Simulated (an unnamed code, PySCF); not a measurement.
Isomers of CH3BO2. All species are isolated molecules in the gas phase. One relaxed conformer stands for each flexible species; it need not be the lowest. Strings in code marks are SMILES.

Quantity: electronic energy of isomers of CH3BO2 relative to `COB=O`, in kcal/mol.

Level 1: frozen-core MP2/cc-pVTZ // B3LYP-D3(BJ)/def2-TZVP (unnamed code)
Level 2: PBE/6-31G* // B3LYP-D3(BJ)/def2-TZVP (PySCF)
Level 3: SVWN5/6-31G* // B3LYP-D3(BJ)/def2-TZVP (PySCF)
Level 4: HF/3-21G // B3LYP-D3(BJ)/def2-TZVP (PySCF)

| species | level 1 | level 2 | level 3 | level 4 |
|---|---|---|---|---|
| `BOC=O` (B–O–C–O torsion 29°) | 35.5 | ? | 31.7 | ? |
| `BC(=O)O` | 61.9 | 56.2 | 58.0 | 72.5 |
| `B=C(O)O` | ? | 114.4 | 112.9 | 121.7 |

Question: What belongs in the gaps?

Answer: 
- `BOC=O` (B–O–C–O torsion 29°), level 2: 30.6
- `BOC=O` (B–O–C–O torsion 29°), level 4: 37.3
- `B=C(O)O`, level 1: 116.6
